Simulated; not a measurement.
Reactions of CH$_{5}$FSeSi (`C[Se][SiH2]F`).

Gas-phase electronic energies from the program, PBE0-D4/def2-TZVP geometries. CCSD(T)/CBS is the MP2 limit (def2-TZVPP, def2-QZVPP) plus CCSD(T) − MP2 in def2-TZVPP, frozen cores. This one scheme is used for every species, atoms too. Open shells (•) are unrestricted, without spin–orbit coupling. Spin–orbit coupling would lower the free atoms: a little for F. Elements past krypton have def2 core potentials. Bonds to In, Se are less sure, by a few kJ/mol each and by 10 to 20 or more in all where they break to atoms, as the def2 sets lack core-valence functions. Scalar relativity is left out up to krypton. Each species was taken in one conformer, which may not be the lowest.

(1) Order these by ΔE at CCSD(T)/CBS, lowest first. (Estimate.)
A. `C[Se][SiH2]F` + H₂ → `C[Se][SiH3]` + H–F
B. `C[Se][SiH2]F` → `FC[SiH2][SeH]`
C. `C[Se][SiH2]F` + BH₃ → `B[Se][SiH2]F` + CH₄
D. `C[Se][SiH2]F` + `[OH][In]([Cl])[O][SiH3]` → `C[Se][SiH2]Cl` + `[OH][In]([F])[O][SiH3]`
E. `C[Se][SiH2]F` + `[NH2][AlH2]` → `F[SiH2][NH][AlH2]` + `C[SeH]`
F. `C[Se][SiH2]F` + `COCC=N` → `C[Se]CC=N` + `CO[SiH2]F`
G. `C[Se][SiH2]F` → F• + `C[Se][SiH2]`•
H. `C[Se][SiH2]F` + `[CH3][AlH2]` → `[CH3][AlH][Se]C` + `F[SiH3]`

Largest T1 diagnostic: 0.017, for `[OH][In]([F])[O][SiH3]`.

Results:

(1) C (-155.7 kJ/mol), F (-101.0 kJ/mol), H (-68.3 kJ/mol), E (-18.9 kJ/mol), D (+87.7 kJ/mol), A (+106.2 kJ/mol), B (+197.7 kJ/mol), G (+635.7 kJ/mol).

Wall times of runs on species here (2 to 12 atoms): PBE0-D4/def2-TZVPP single point (21 runs), 0.05 to 7 s each; MP2/def2-QZVPP single point (14 runs), 9 to 42 s each; PBE0-D4/def2-TZVP relaxation (21 runs), 0.15 s to 3.7 min each; PBE0-D4/def2-TZVP vibrational analysis (18 runs), 0.15 s to 4.5 min each. They ran on 2 to 4 threads of various Arm Neoverse and Intel Xeon processors (where recorded). Some hosts were shared, and the program was a development build.
